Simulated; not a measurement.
Reactions of `O[SiH2][SiH](F)S`.

Gas-phase electronic energies from the program, PBE0-D4/def2-TZVP geometries. CBS: MP2 limit from def2 TZ/QZ plus the TZ coupled-cluster correction, frozen cores. This one scheme is used for every species. Double bonds are as drawn, so ΔE can hold a change between cis and trans. DFT in def2-TZVPP. def2 core potentials past Kr. For Ge, I outer-core shells are correlated without core-valence functions, which leaves a few kJ/mol of doubt a bond. Scalar relativity is left out up to krypton. Each species was taken in one conformer, which may not be the lowest.

```
                                                                               reaction  PBE0-D4 (kJ/mol)  ωB97M-V (kJ/mol)  PBE-D4 (kJ/mol)
                 `O[SiH2][SiH](F)S` + cyclopentadiene → `O[SiH2][SiH2]S` + `FC1=CC=CC1`               194               203              189
                          `O[SiH2][SiH](F)S` + `CC(O)O` → `C[SiH](F)S` + `O[SiH2]C(O)O`               -15               -31              -14
                      `O[SiH2][SiH](F)S` + `C/N=C/Cl` → `O[SiH2][SiH](F)Cl` + `C/N=C/S`               -50               -53              -48
                  `O[SiH2][SiH](F)S` + `C[SiH](O)F` → `F[SiH](F)S` + `C[SiH](O)[SiH2]O`                13                12               14
                                       `O[SiH2][SiH](F)S` + HI → `F[SiH](S)I` + silanol               -87               -97              -81
              `O[SiH2][SiH](F)S` + `N[Si](N)(O)F` → `O[SiH2][SiH](O)S` + `N[Si](N)(F)F`               -10               -10               -9
                 `O[SiH2][SiH](F)S` + `[OH][AlH2]` → `O[SiH2][SiH2]F` + `[OH][AlH][SH]`               -43               -44              -39
`O[SiH2][SiH](F)S` + `C#[C][Al]([Cl])[Cl]` → `O[SiH2][SiH](S)Cl` + `C#[C][Al]([F])[Cl]`                 7                 9                4
           `O[SiH2][SiH](F)S` + `[F][GeH2][SH]` → `F[SiH2][SiH](F)S` + `[OH][GeH2][SH]`               -10               -10               -9
                      `O[SiH2][SiH](F)S` + `CCCC(C)C` → `C[SiH](F)[SiH2]O` + `CC(C)CCS`                68                66               67
```

Task: Give the CCSD(T)/CBS values in the same order. (An estimate is asked.)

Result: the program gave: 213, -24, -54, 13, -98, -10, -48, 8, -14, 68 kJ/mol.

Largest T1 diagnostic: 0.013, for `C/N=C/S`.

Wall-clock times of runs on species here (2 to 20 atoms): PBE-D4/def2-TZVPP single point (31 runs), 0.4 to 11 s each on 2 to 4 threads, plus one NVIDIA H100 GPU for 2 of the runs; B97M-V/def2-TZVPP single point (22 runs), 0.9 to 23 s each on 2 to 4 threads, plus one NVIDIA H100 GPU for one of the runs; PBE0-D4/def2-TZVP relaxation (31 runs), 2 s to 1.8 min each on 2 to 4 threads, plus one NVIDIA H100 GPU for 2 of the runs; PBE0-D4/def2-TZVP vibrational analysis (21 runs), 3.6 s to 11 min each on 2 to 4 threads. They ran on various AMD EPYC, Arm Neoverse and Intel Xeon processors (where recorded). Some hosts and some GPUs were shared, and the program was a development build.
